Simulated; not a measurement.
GaMe2Br (C₂H₆BrGa). Charge 0, multiplicity 1. Geometry relaxed at r2SCAN-D4/def2-SVP.

Cartesian coordinates in Å:
```
Ga 0.077 0.019 -0.536
C -1.334 -1.196 0.060
H -2.143 -0.622 0.541
H -0.942 -1.899 0.813
H -1.757 -1.767 -0.778
C 1.249 1.178 0.517
H 1.922 0.561 1.136
H 0.656 1.804 1.204
H 1.860 1.827 -0.126
Br 0.413 0.096 -2.831
```

(1) Estimate the harmonic wavenumbers at RKS r2SCAN-D4/def2-SVP (unscaled). Is this a minimum?

## Answers

(1) 48i, 42i, 130, 138, 141, 283, 547, 602, 630, 697, 712, 777, 1204, 1206, 1416, 1421, 1421, 1433, 3036, 3037, 3134, 3135, 3170, 3170 cm⁻¹. No: 2 imaginary modes, a saddle point. Zero-point energy 188.1 kJ/mol. It took 67 s on 4 threads of Arm Neoverse V2 on a shared host.
